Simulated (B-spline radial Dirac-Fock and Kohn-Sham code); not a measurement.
**Scattering functions of No³²⁺**

System: No³²⁺, configuration 1s2 2s2 2p6 3s2 3p6 3d10 4s2 4p6 4d10 4f14 5s2 5p6 5d2.

The computed values come from a B-spline atomic structure program: configuration-average Dirac-Fock orbitals. f₀ is the Fourier transform of the spherical electron density, S the Waller-Hartree incoherent function, and s = sin θ/λ.

| s (Å⁻¹) | f₀ | S |
| --- | --- | --- |
| 0 | 70.000 | 0.000 |
| 0.05 | 69.870 | 0.110 |
| 0.1 | 69.481 | 0.434 |
| 0.15 | 68.843 | 0.960 |
| 0.2 | 67.968 | 1.666 |
| 0.25 | 66.875 | 2.525 |
| 0.3 | 65.586 | 3.507 |
| 0.35 | 64.125 | 4.584 |
| 0.4 | 62.519 | 5.728 |
| 0.45 | 60.795 | 6.913 |
| 0.5 | 58.983 | 8.121 |
| 0.6 | 55.196 | 10.550 |
| 0.7 | 51.354 | 12.945 |
| 0.8 | 47.611 | 15.277 |
| 0.9 | 44.072 | 17.530 |
| 1 | 40.799 | 19.685 |
| 1.1 | 37.813 | 21.720 |
| 1.2 | 35.109 | 23.619 |
| 1.4 | 30.459 | 27.007 |
| 1.6 | 26.638 | 29.950 |
| 1.8 | 23.473 | 32.605 |
| 2 | 20.863 | 35.076 |
| 2.5 | 16.349 | 40.679 |
| 3 | 13.797 | 45.507 |
| 3.5 | 12.068 | 49.414 |
| 4 | 10.546 | 52.423 |
| 5 | 7.867 | 56.627 |
| 6 | 6.097 | 59.525 |

f₀ starts at the number of electrons, 70, and has fallen to half at s ≈ 1.20 Å⁻¹. The sum of ⟨r²⟩ over the electrons is 7.092 bohr².
